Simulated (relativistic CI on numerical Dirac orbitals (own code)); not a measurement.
## Charge states of einsteinium

These numbers are calculated, not measured: Dirac-Coulomb-Breit CI, orbitals from a KLI potential per configuration, model QED (radiative potential, 1s self-energy scaled to tabulated hydrogen-like ionisation energies), valence Slater integrals scaled by 0.9 (own radial code, finite nucleus).

Each species is treated in one configuration, given outside its closed core. Radial values are for the open shell of highest l, unscaled and averaged over j; ζ includes the Breit term. Labels give the leading LS character, summed over repeated terms.

```tsv
Ion	Configuration	Its lowest level	LS weight (%)	F² (cm⁻¹)	F⁴ (cm⁻¹)	g_J	g√(J(J+1))	ζ (cm⁻¹)
Es	5f11 7s2	4I°_15/2	91	84610	54840	1.187	9.48	3806
Es+	5f11 7s	5I°_8	91	85080	55160	1.239	10.51	3786
Es2+	5f11	?	?	?	?	?	?	?
Es3+	5f10	5I_8	77	90440	59020	1.218	10.34	3968
Es4+	5f9	6H°_15/2	70	94450	61940	1.283	10.25	4191
Es5+	5f8	7F_6	70	98050	64590	1.437	9.31	4423
Es6+	5f7	8S°_7/2	73	101400	67040	1.906	7.56	4663
Es7+	5f6	J = 0 (mixed)	44	104400	69310		0.00	4909
Es14+	4f14 5d10 5f4 6s2 6p	6K°_9/2	51	116700	78540	0.666	3.31	5538
Es15+	4f14 5d10 5f4 6s2	5I_4	72	118100	79570	0.668	2.99	5573
Es16+	4f14 5d10 5f3 6s2	4I°_9/2	76	120300	81200	0.776	3.86	5857
Es17+	4f14 5d10 5f2 6s2	3H_4	85	122400	82780	0.832	3.72	6145
Es18+	4f14 5d10 5f 6s2	2F°_5/2	100			0.855	2.53	6437
Es19+	4f14 5d10 6s2	1S_0	100				0.00	
Es20+	4f14 5d10 6s	2S_1/2	100			2.000	1.73	
Es21+	4f14 5d10	1S_0	100				0.00	
Es22+	4f14 5d9	2D_5/2	100			1.198	3.54	50910
Es23+	4f14 5d8	3F_4	87	151800	104900	1.215	5.43	52050
Es24+	4f14 5d7	4F_9/2	59	153000	105800	1.228	6.11	53210
Es25+	4f14 5d6	J = 4 (mixed)	41	154200	106600	1.250	5.59	54370
Es26+	4f14 5d5	J = 5/2 (mixed)	25	155400	107500	1.294	3.83	55540
Es27+	4f14 5d4	3P_0	60	156500	108400		0.00	56720
```

Q: Fill in the row of Es2+.

A: Its lowest level 4I°_15/2; LS weight (%) 91; F² (cm⁻¹) 85880; F⁴ (cm⁻¹) 55720; g_J 1.187; g√(J(J+1)) 9.48; ζ (cm⁻¹) 3760.

At low charge ζ of a weakly bound d or f electron comes out too small.

Run times: 22 timed runs behind this took 0.096 to 0.29 s of wall time each (median 0.13 s), on one thread (processor not recorded).
